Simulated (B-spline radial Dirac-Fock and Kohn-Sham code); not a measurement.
## Scattering functions of Ta

System: the Ta atom, configuration [Xe] 4f14 5d3 6s1 6p1 (not the ground configuration).

Method: Dirac-Fock densities. Computed with a radial finite-basis atomic code. f₀ is the Fourier transform of the spherical electron density, S the Waller-Hartree incoherent function, and s = sin θ/λ.

```csv
s (Å⁻¹),f₀,S
0,73.000,0.000
0.04,72.059,1.256
0.05,71.585,1.812
0.07,70.468,2.981
0.08,69.854,3.564
0.11,67.896,5.257
0.13,66.543,6.341
0.16,64.480,7.915
0.21,61.002,10.453
0.26,57.533,12.893
0.32,53.490,15.665
0.4,48.472,19.108
0.51,42.449,23.332
0.63,36.956,27.217
0.79,30.991,31.565
0.99,25.258,36.235
1.24,20.358,41.254
1.55,16.774,46.541
1.94,14.038,51.706
2.42,11.288,56.051
3.03,8.331,59.721
3.8,6.047,62.906
4.75,4.787,65.605
```

f₀ starts at the number of electrons, 73, and has fallen to half at s ≈ 0.64 Å⁻¹. The sum of ⟨r²⟩ over the electrons is 86.09 bohr². It fixes the forward electron scattering factor, f_e(0) = (a₀/3)Σ⟨r²⟩ = 15.186 Å.
